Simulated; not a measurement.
Gas-phase electronic energies from the program, PBE0-D4/def2-TZVP geometries. CCSD(T)/CBS is the MP2 limit (def2-TZVPP, def2-QZVPP) plus CCSD(T) − MP2 in def2-TZVPP, frozen cores. This one scheme is used for every species. Functionals use def2-TZVPP. For Se outer-core shells are correlated without core-valence functions, which leaves a few kJ/mol of doubt a bond. Scalar relativity is left out up to krypton. Each species was taken in one conformer, which may not be the lowest.

`[F][Zn][CH2][SeH]` + H₂S → `[F][Zn][CH2]S` + H₂Se  (substitution at a C–Se bond)

`[F][Zn][CH2][SeH]`:

```xyz
7

F    -2.088    1.413   -2.260
Zn   -1.113    0.575   -1.074
C    -0.070   -0.372    0.232
Se    1.617    0.561    0.530
H    -0.628   -0.424    1.167
H     0.128   -1.380   -0.129
H     2.154   -0.373    1.534
```

H₂S:

Cartesian coordinates in Å:
```
S 0.612 -0.031 -0.092
H -0.310 -0.910 0.327
H -0.302 0.941 -0.235
```

`[F][Zn][CH2]S`:

```xyz
7

F     0.944   -1.141    2.736
Zn    0.573   -0.287    1.253
C     0.115    0.604   -0.389
S    -1.401   -0.074   -1.125
H     0.927    0.617   -1.115
H    -0.130    1.643   -0.158
H    -1.028   -1.361   -1.201
```

H₂Se:

Z-matrix (Å, degrees):
```
Se
H 1 1.467
H 1 1.467 2 91.2
```

| level | ΔE (kJ/mol) |
| --- | --- |
| PBE0-D4 | 9.1 |
| CCSD(T)/def2-SVP | 11.2 |
| CCSD(T)/def2-TZVPP | 15.6 |
| MP2/CBS(def2) | 14.7 |

(1) What does CCSD(T)/CBS give? (Best estimate.)

(2) What do rigid-rotor, harmonic-oscillator terms from PBE0-D4/def2-TZVP frequencies (298.15 K, 1 bar) make of the CCSD(T)/CBS value? (Best estimate.)

Largest T1 diagnostic among the species: 0.016.

## Answers

(1) Computed: +13.0 kJ/mol. The listed levels differ from it by -3.9, -1.8, 2.6, 1.7 kJ/mol.

(2) The program gave: ΔZPE = -0.2 kJ/mol, ΔH = +12.4 kJ/mol, ΔS = 1 J/(mol·K), ΔG = +12.2 kJ/mol.

Leaving LDA and LC-ωPBE aside and taking each functional with its dispersion term where it has one, the values, not all of them listed here, spread over 5.3 kJ/mol, from revPBE-D4 to PBE-QIDH. In def2-TZVPP, CCSD(T) changes the Hartree–Fock value by +3.4 kJ/mol (the triples alone add +0.0 kJ/mol) and MP2 changes it by +5.0 kJ/mol.

CCSD(T)/CBS has its own doubt, a few kJ/mol and more with outer-core shells, so smaller differences from it don't rank the levels.

Wall times of runs on species here (3 to 7 atoms): CCSD(T)/def2-SVP single point (2 runs), 0.15 to 0.51 s each on 2 threads; revPBE-D4/def2-TZVPP single point (4 runs), 0.15 to 2.4 s each on 2 to 4 threads; PBE-D4/def2-TZVPP single point (4 runs), 0.2 to 2.9 s each on 2 to 4 threads; LC-wPBE/def2-TZVPP single point (3 runs), 0.72 to 2.9 s each on 2 to 4 threads; CCSD(T)/def2-QZVPP single point (2 runs), 7.5 to 8 s each on 2 threads; PBE0-D4/def2-TZVP vibrational analysis (4 runs), 2.9 s to 2.5 min each on 2 to 4 threads. The processor was AMD EPYC 7R13 (where recorded). Some hosts were shared with other jobs. The program was a development build.
